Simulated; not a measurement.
The numbers below are computed, except where a source is named.
Initial-state core-level shifts of neutral thorium when its valence configuration changes from [Rn] 6d2 7s2. Level of theory: scalar-relativistic Kohn-Sham, PBE, spin-polarised, spherical densities, finite nucleus; open shells are filled with parallel spins first (spin-orbit coupling, left out, can overturn this in heavy ions); Fermi nuclear charge, rms radius 5.7848 fm (a radial shooting solver on a logarithmic mesh with Libxc functionals). Shifts are changes of the shell-averaged eigenvalues in eV (positive: less bound); the change of the density at the nucleus, which sets a Mossbauer isomer shift, is in e/bohr^3, on a base of 5.728e+06.

valence              2s      3s      3d      5s  density at nucleus
5f0.5 6d2 7s1.5  +2.720  +2.883  +2.874  +2.807              -115.6
6d2 7s1 7p1      -1.144  -1.148  -1.148  -1.148              -117.2
5f0.5 6d2.5 7s1  +3.312  +3.469  +3.462  +3.388              -177.0
6d4              +2.354  +2.339  +2.346  +2.311              -278.3
6d3 7s1          +1.338  +1.330  +1.334  +1.312              -137.1
6d1 7s2 7p1      -2.661  -2.653  -2.658  -2.623               +46.6
5f2.5 6d0.5 7s1  +7.131  +7.698  +7.663  +7.549              -269.7

Timing: 8 timed runs behind this took 0.32 to 1.1 s of wall time each (median 0.34 s), on one thread (processor not recorded).
